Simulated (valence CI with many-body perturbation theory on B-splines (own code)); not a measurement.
## Ds37+: E2, M1 decay

Method: relativistic CI+MBPT: five valence electrons over a frozen Dirac-Fock core [Xe] 4f14, a basis of 7 s, 7 p, 8 d, 6 f, 4 g, 1 h functions for each j, with the one-electron correlation potential Σ1, the two-electron term Σ2, the three-electron term Σ3, Breit, model QED; selected CI, second order for the rest, scaled by the run's own slope (own B-spline code, finite nucleus).

No measured spectrum was set against this ion. As an estimate, large intervals hold to a few tenths of a per cent, small ones and those within an open d or f shell to about a per cent. Excitations out of the core, of the other parity, are not computed and may begin above about 125 eV (a cautious bound); beyond it only levels of the ground parity were kept, without lifetimes.

Lines 51 to 100 of 120 in falling wavelength, among levels below 1011000 cm⁻¹, chosen from the decays that carry over 1 % of a level's rate. Wavelengths and rates use the calculated energies. Electric multipoles are in the length gauge, E1 and E2 with the static RPA response of the core. S is in atomic units (e²a₀⁴ for E2 and M2, e²a₀⁶ for E3), for M1 in squared Bohr magnetons. Weak lines are less certain than strong ones. Lines between different terms over intervals too small for the method are left out, as are lines whose strength nearly cancels. The highest levels of a list are the least certain.

Levels are named by their leading jj configuration (3d3/2^4 stands for four electrons in 3d with j = 3/2), which in mixed levels can hold well under half, so a name can repeat and another be missing. Letters in brackets count levels of one name in rising energy.

| λ vac (Å) | Upper | Lower | Type | A (s⁻¹) | S (a.u.) |
| --- | --- | --- | --- | --- | --- |
| 355.0 | (5d3/2^3 5d5/2^2) J=3/2 [a] | (5d3/2^4 5d5/2) J=5/2 | M1 | 4.39e+05 | 2.92e+00 |
| 354.3 | (5d3/2^2 5d5/2^3) J=13/2 | (5d3/2^3 5d5/2^2) J=11/2 | M1 | 6.89e+04 | 1.59e+00 |
| 350.1 | (5d3/2 5d5/2^4) J=9/2 | (5d3/2^2 5d5/2^3) J=9/2 [b] | M1 | 2.72e+05 | 4.32e+00 |
| 349.2 | (5d3/2 5d5/2^4) J=3/2 [a] | (5d3/2^2 5d5/2^3) J=5/2 [b] | M1 | 1.22e+05 | 7.70e-01 |
| 348.9 | (5d3/2^2 5d5/2^3) J=7/2 [b] | (5d3/2^3 5d5/2^2) J=5/2 [b] | M1 | 8.75e+03 | 1.10e-01 |
| 348.0 | (5d3/2^2 5d5/2^3) J=3/2 [a] | (5d3/2^3 5d5/2^2) J=3/2 [a] | M1 | 4.04e+05 | 2.53e+00 |
| 347.3 | (5d3/2 5d5/2^4) J=3/2 [a] | (5d3/2^2 5d5/2^3) J=3/2 [a] | M1 | 4.48e+05 | 2.78e+00 |
| 346.5 | (5d3/2 5d5/2^4) J=5/2 [b] | (5d3/2^2 5d5/2^3) J=3/2 [b] | M1 | 1.48e+05 | 1.37e+00 |
| 346.0 | (5d3/2 5d5/2^4) J=5/2 [b] | (5d3/2^2 5d5/2^3) J=5/2 [c] | M1 | 2.98e+04 | 2.75e-01 |
| 346.0 | (5d3/2^2 5d5/2^3) J=5/2 [b] | (5d3/2^3 5d5/2^2) J=3/2 [a] | M1 | 6.81e+04 | 6.28e-01 |
| 345.6 | (5d3/2^2 5d5/2^3) J=5/2 [c] | (5d3/2^3 5d5/2^2) J=5/2 [b] | M1 | 1.68e+04 | 1.54e-01 |
| 345.1 | (5d3/2^2 5d5/2^3) J=3/2 [b] | (5d3/2^3 5d5/2^2) J=5/2 [b] | M1 | 1.29e+05 | 7.88e-01 |
| 343.7 | (5d3/2^2 5d5/2^3) J=9/2 [b] | (5d3/2^3 5d5/2^2) J=9/2 | M1 | 3.04e+05 | 4.57e+00 |
| 342.8 | (5d3/2 5d5/2^4) J=5/2 [b] | (5d3/2^2 5d5/2^3) J=7/2 [b] | M1 | 1.14e+04 | 1.02e-01 |
| 342.3 | (5d3/2 5d5/2^4) J=11/2 | (5d3/2^2 5d5/2^3) J=13/2 | M1 | 9.57e+04 | 1.71e+00 |
| 341.2 | (5d3/2^2 5d5/2^3) J=5/2 [b] | (5d3/2^3 5d5/2^2) J=7/2 [a] | M1 | 1.59e+05 | 1.41e+00 |
| 339.8 | (5d3/2 5d5/2^4) J=3/2 [a] | (5d3/2^2 5d5/2^3) J=1/2 [a] | M1 | 3.13e+05 | 1.82e+00 |
| 339.1 | (5d3/2^2 5d5/2^3) J=1/2 [b] | (5d3/2^3 5d5/2^2) J=1/2 | M1 | 2.03e+05 | 5.87e-01 |
| 338.6 | (5d3/2^2 5d5/2^3) J=7/2 [b] | (5d3/2^3 5d5/2^2) J=9/2 | M1 | 9.38e+04 | 1.08e+00 |
| 337.6 | (5d3/2^3 5d5/2^2) J=9/2 | (5d3/2^4 5d5/2) J=5/2 | E2 | 6.55e+02 | 2.56e-02 |
| 337.1 | (5d3/2 5d5/2^4) J=7/2 [b] | (5d3/2^2 5d5/2^3) J=5/2 [c] | M1 | 1.44e+05 | 1.64e+00 |
| 336.3 | (5d3/2 5d5/2^4) J=7/2 [a] | (5d3/2^2 5d5/2^3) J=9/2 [a] | M1 | 2.86e+05 | 3.23e+00 |
| 335.9 | (5d3/2^2 5d5/2^3) J=7/2 [a] | (5d3/2^3 5d5/2^2) J=5/2 [a] | M1 | 1.28e+05 | 1.44e+00 |
| 335.5 | (5d3/2^2 5d5/2^3) J=7/2 [c] | (5d3/2^3 5d5/2^2) J=7/2 [b] | M1 | 1.16e+05 | 1.29e+00 |
| 331.0 | (5d3/2^2 5d5/2^3) J=9/2 [b] | (5d3/2^3 5d5/2^2) J=11/2 | M1 | 9.79e+04 | 1.32e+00 |
| 328.7 | (5d3/2 5d5/2^4) J=5/2 [a] | (5d3/2^2 5d5/2^3) J=5/2 [a] | M1 | 9.74e+05 | 7.70e+00 |
| 327.9 | (5d3/2^3 5d5/2^2) J=5/2 [b] | (5d3/2^4 5d5/2) J=5/2 | M1 | 5.53e+03 | 4.34e-02 |
| 327.9 | (5d3/2^3 5d5/2^2) J=5/2 [b] | (5d3/2^4 5d5/2) J=5/2 | E2 | 2.71e+03 | 5.50e-02 |
| 327.8 | (5d3/2 5d5/2^4) J=11/2 | (5d3/2^2 5d5/2^3) J=9/2 [a] | M1 | 1.25e+05 | 1.95e+00 |
| 327.6 | (5d3/2 5d5/2^4) J=7/2 [a] | (5d3/2^2 5d5/2^3) J=7/2 [a] | M1 | 2.46e+05 | 2.57e+00 |
| 327.0 | (5d3/2^2 5d5/2^3) J=3/2 [c] | (5d3/2^3 5d5/2^2) J=3/2 [b] | M1 | 7.49e+04 | 3.89e-01 |
| 324.6 | (5d3/2 5d5/2^4) J=11/2 | (5d3/2^2 5d5/2^3) J=11/2 | M1 | 3.94e+05 | 5.99e+00 |
| 324.4 | (5d3/2^2 5d5/2^3) J=7/2 [c] | (5d3/2^3 5d5/2^2) J=5/2 [b] | M1 | 5.06e+04 | 5.12e-01 |
| 323.0 | (5d3/2^2 5d5/2^3) J=9/2 [b] | (5d3/2^3 5d5/2^2) J=7/2 [a] | M1 | 8.29e+04 | 1.04e+00 |
| 319.9 | (5d3/2 5d5/2^4) J=5/2 [b] | (5d3/2^2 5d5/2^3) J=5/2 [b] | M1 | 2.01e+05 | 1.47e+00 |
| 319.9 | (5d3/2^2 5d5/2^3) J=5/2 [c] | (5d3/2^3 5d5/2^2) J=3/2 [a] | M1 | 8.42e+04 | 6.13e-01 |
| 319.4 | (5d3/2^2 5d5/2^3) J=3/2 [b] | (5d3/2^3 5d5/2^2) J=3/2 [a] | M1 | 5.46e+04 | 2.64e-01 |
| 318.6 | (5d3/2^2 5d5/2^3) J=7/2 [b] | (5d3/2^3 5d5/2^2) J=7/2 [a] | M1 | 6.06e+03 | 5.81e-02 |
| 318.2 | (5d3/2 5d5/2^4) J=5/2 [b] | (5d3/2^2 5d5/2^3) J=3/2 [a] | M1 | 6.95e+04 | 4.98e-01 |
| 317.4 | (5d3/2^3 5d5/2^2) J=1/2 | (5d3/2^4 5d5/2) J=5/2 | E2 | 1.84e+03 | 1.06e-02 |
| 317.3 | (5d3/2^3 5d5/2^2) J=7/2 [b] | (5d3/2^4 5d5/2) J=5/2 | M1 | 7.48e+03 | 7.09e-02 |
| 315.8 | (5d3/2^2 5d5/2^3) J=5/2 [c] | (5d3/2^3 5d5/2^2) J=7/2 [a] | M1 | 1.84e+05 | 1.29e+00 |
| 315.5 | (5d3/2^2 5d5/2^3) J=7/2 [c] | (5d3/2^3 5d5/2^2) J=9/2 | M1 | 1.10e+05 | 1.02e+00 |
| 314.0 | (5d3/2 5d5/2^4) J=9/2 | (5d3/2^2 5d5/2^3) J=9/2 [a] | M1 | 8.36e+03 | 9.59e-02 |
| 313.9 | (5d3/2^2 5d5/2^3) J=5/2 [d] | (5d3/2^3 5d5/2^2) J=3/2 [b] | M1 | 1.18e+05 | 8.14e-01 |
| 313.6 | (5d3/2^2 5d5/2^3) J=9/2 [c] | (5d3/2^3 5d5/2^2) J=7/2 [b] | M1 | 1.19e+05 | 1.36e+00 |
| 312.2 | (5d3/2^2 5d5/2^3) J=3/2 [a] | (5d3/2^3 5d5/2^2) J=5/2 [a] | M1 | 2.21e+05 | 9.98e-01 |
| 311.0 | (5d3/2 5d5/2^4) J=9/2 | (5d3/2^2 5d5/2^3) J=11/2 | M1 | 8.34e+04 | 9.30e-01 |
| 310.6 | (5d3/2^2 5d5/2^3) J=5/2 [b] | (5d3/2^3 5d5/2^2) J=5/2 [a] | M1 | 5.56e+03 | 3.70e-02 |
| 306.4 | (5d3/2 5d5/2^4) J=9/2 | (5d3/2^2 5d5/2^3) J=7/2 [a] | M1 | 1.23e+05 | 1.31e+00 |

The calculation behind this needed 11 min on one thread of Intel Xeon at 2.3 GHz. The host was shared with other jobs.
